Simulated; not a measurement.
Two structures of CH6OSSn, singlet, reached by relaxing down either side of one saddle point (PBE0-D4/def2-TZVP). Energies are electronic, without zero-point energy. Basis: def2-TZVPP and def2-QZVPP; cores frozen in the correlated methods. Filled d shells of the heavier atoms are correlated. Core potentials replace the inner electrons of the atoms past krypton. The def2 sets are not built for correlating such inner shells, so the correlated values are less sure here. Extrapolation: Hartree–Fock as exp(−7.88 √X), correlation as X^−2.97. First:

```
10
angstrom
Sn -1.2334 0.3856 0.3667
O 0.3514 -0.6705 0.8375
C 1.1801 -1.1735 -0.1807
S -0.5312 2.2443 -0.9757
H 0.0661 2.8647 0.0555
H -1.8434 0.8668 1.8756
H -2.2564 -0.5522 -0.6237
H 2.0279 -1.6804 0.2894
H 1.5764 -0.3797 -0.8276
H 0.6625 -1.9052 -0.8173
```

Second:

Sn1  (-1.599, 0.808, 0.207)
O2  (0.572, 0.082, 0.559)
C3  (1.170, -0.947, -0.235)
S4  (-0.799, 2.778, -0.488)
H5  (0.913, 0.957, 0.286)
H6  (-2.202, 0.474, 1.773)
H7  (-2.001, -0.500, -0.832)
H8  (2.241, -0.989, -0.034)
H9  (0.995, -0.775, -1.300)
H10  (0.711, -1.888, 0.064)
(Å)

Problem. Which bonds change from the first to the second?

Solution. CH₆OSSn ([CH3][O][SnH2][SH]) → SnH₂S ([S][SnH2]) + CH₄O ([CH3][OH]) (still joined by a long Sn–O bond); bonds formed: O2–H5; bonds broken: S4–H5; bonds weakened to dative contacts: Sn1–O2.

Problem. Give the saddle point's structure and its height above each. (An estimate is asked for; the value comes from the calculation.)

Solution. Computed: 100.2 kJ/mol above the first and 40.8 kJ/mol above the second (CCSD(T) at an estimated basis limit (MP2 extrapolated from triple and quadruple zeta, plus CCSD(T) − MP2 in triple zeta)).
```json
{"atom": "Sn1", "x (Å)": "-1.5051", "y (Å)": "0.6358", "z (Å)": "0.2708"}
{"atom": "O2", "x (Å)": "0.5065", "y (Å)": "0.0792", "z (Å)": "0.5431"}
{"atom": "C3", "x (Å)": "1.1522", "y (Å)": "-0.9257", "z (Å)": "-0.2181"}
{"atom": "S4", "x (Å)": "-0.3598", "y (Å)": "2.5360", "z (Å)": "-0.3715"}
{"atom": "H5", "x (Å)": "0.5891", "y (Å)": "1.2655", "z (Å)": "0.0945"}
{"atom": "H6", "x (Å)": "-2.2632", "y (Å)": "0.4745", "z (Å)": "1.7894"}
{"atom": "H7", "x (Å)": "-2.1146", "y (Å)": "-0.4830", "z (Å)": "-0.8703"}
{"atom": "H8", "x (Å)": "2.2280", "y (Å)": "-0.8656", "z (Å)": "-0.0400"}
{"atom": "H9", "x (Å)": "0.9632", "y (Å)": "-0.8033", "z (Å)": "-1.2912"}
{"atom": "H10", "x (Å)": "0.8038", "y (Å)": "-1.9134", "z (Å)": "0.0933"}
```

T1 diagnostic: at most 0.015.

Labels in which every atom is bracketed show which atoms are joined, not bond orders.

For scale, one of the runs: CCSD(T)/def2-TZVPP, 238 basis functions, launched by `dft run in.yaml --threads 8 --pin off --events-out ev --progress --plain --max-ram 19148MiB`. Time: 25 s of wall clock on 8 CPU threads of an Intel Xeon 6975P-C; the host was shared. Peak host memory: 5.4 GiB.
